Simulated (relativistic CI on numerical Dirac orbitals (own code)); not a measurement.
# One change at a time: Pa XLV

Base calculation: Dirac-Coulomb-Breit CI, KLI orbitals optimised for each configuration, model QED, unscaled Slater integrals.

Configuration list (outside the closed core [Ar] 3d10): 4s2 4p6 4d10 4f, 4s2 4p6 4d9 4f2, 4s2 4p5 4d10 4f2, 4s2 4p6 4d10 5s, 4s2 4p6 4d10 5p, 4s 4p6 4d10 4f2, 4s2 4p4 4d10 4f3, 4s2 4p6 4d10 5d, 4s2 4p6 4d9 4f 5s, 4s2 4p6 4d8 4f2 5s, 4s2 4p6 4d10 5f, 4s2 4p6 4d9 5s2, 4s2 4p6 4d9 4f 5p, 4p6 4d10 4f3, 4s2 4p6 4d9 5s 5p, 4s2 4p6 4d10 5g. Levels of other configurations are missing.

The lowest level and the first level of each name with at least 55 % of one term (blank where a level has no safe partner in the second run):

| Level | Base (cm⁻¹) | Shift (cm⁻¹) |
| --- | --- | --- |
| 4s2 4p6 4d10 4f 2F°_5/2 | 0 | 0 |
| 4s2 4p6 4d10 4f 2F°_7/2 | 115247 | 0 |
| 4s2 4p6 4d9 4f2 4F_3/2 | 2245128 | +12618 |
| 4s2 4p6 4d9 4f2 4P_1/2 | 2359309 | +1762 |
| 4s2 4p6 4d9 4f2 4K_15/2 | 2384209 | +8100 |
| 4s2 4p6 4d9 4f2 2D_3/2 | 2438164 | +3041 |
| 4s2 4p6 4d9 4f2 4I_15/2 | 2499642 | +109 |
| 4s2 4p6 4d9 4f2 2K_15/2 | 2576568 | -3236 |

At this charge energies of transitions that change n are usually good to better than 1 %, and those within a shell (Δn = 0) to a few per cent.

(1) One thing was changed in a second run, which moved the levels as shown. Which?
A. valence Slater integrals scaled by 0.9
B. non-relativistic limit
C. Breit term removed
D. configuration mixing switched off
E. QED terms removed

Answers

(1) A. Valence Slater integrals scaled by 0.9. Scaling acts on the splittings between terms and on the mixing, and leaves the fine structure of pure LS terms nearly alone; in jj coupling it moves the levels of one term differently.

LS names give the leading component of a level, which can be under half, so a name can repeat, a term be missing and a line seem to break the LS rules.

Timing: two timed runs behind this took 1.1 s of wall time each, on one thread (processor not recorded).
